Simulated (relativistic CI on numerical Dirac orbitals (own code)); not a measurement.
## Hyperfine structure of Pa63+, mass number 231

Computed by Dirac-Coulomb-Breit CI, KLI orbitals optimised for each configuration, model QED (radiative potential, 1s self-energy scaled to tabulated hydrogen-like ionisation energies), unscaled Slater integrals (own radial code, finite nucleus).

Configuration list (outside the closed core [Ne]): 3s2 3p6 3d10, 3s2 3p6 3d9 4s, 3s2 3p6 3d9 4p, 3s2 3p6 3d9 4d, 3s2 3p5 3d10 4s, 3s2 3p6 3d9 4f, 3s2 3p5 3d10 4p, 3s2 3p6 3d8 4s2, 3s2 3p5 3d10 4d, 3s2 3p6 3d8 4s 4p, 3s 3p6 3d10 4s, 3s2 3p6 3d9 5s, 3s2 3p5 3d10 4f, 3s2 3p6 3d8 4s 4d, 3s2 3p6 3d8 4p2, 3s2 3p6 3d9 5p. Levels of other configurations are missing.

Nuclear spin I = 3/2, μ = 1.99 μN, Q = -1.72 b (tables of Stone and Pyykkö). The electronic factors are computed for point nuclear moments, without core polarisation or the Bohr-Weisskopf and QED corrections.

```
               Level   E (Ry)  A (GHz)  B (GHz)
 3s2 3p6 3d9 4s 3D_3  192.864     1341      288
 3s2 3p6 3d9 4s 1D_2  193.058    -1129      228
 3s2 3p6 3d9 4s 3D_1  206.069    -1532      130
 3s2 3p6 3d9 4s 3D_2  206.182     2089      261
3s2 3p6 3d9 4p 3F°_2  216.453    856.7      248
3s2 3p6 3d9 4p 3F°_4  225.968    138.1     -249
3s2 3p6 3d9 4p 1P°_1  226.260    33.58       26
3s2 3p6 3d9 4p 3D°_3  226.483    130.4      305
```

Levels with J = 0, under 50 % of one LS term, or S terms without an open s electron are left out. Small factors come from cancelling terms and can be off by tens of per cent or more.

At this charge energies of transitions that change n are usually good to better than 1 %, and those within a shell (Δn = 0) to a few per cent.

Give the hyperfine levels of 3s2 3p6 3d9 4s 3D_3 relative to its centre of gravity.

With K = F(F + 1) − I(I + 1) − J(J + 1), E = AK/2 + B[¾K(K + 1) − I(I + 1)J(J + 1)]/[2I(2I − 1)J(2J − 1)]: F = 3/2: -7875, F = 5/2: -4738, F = 7/2: -143.9, F = 9/2: 6108 GHz.

LS names give the leading component of a level, which can be under half, so a name can repeat, a term be missing and a line seem to break the LS rules.

The calculation behind this took 1.1 s (wall time) on one thread (processor not recorded).
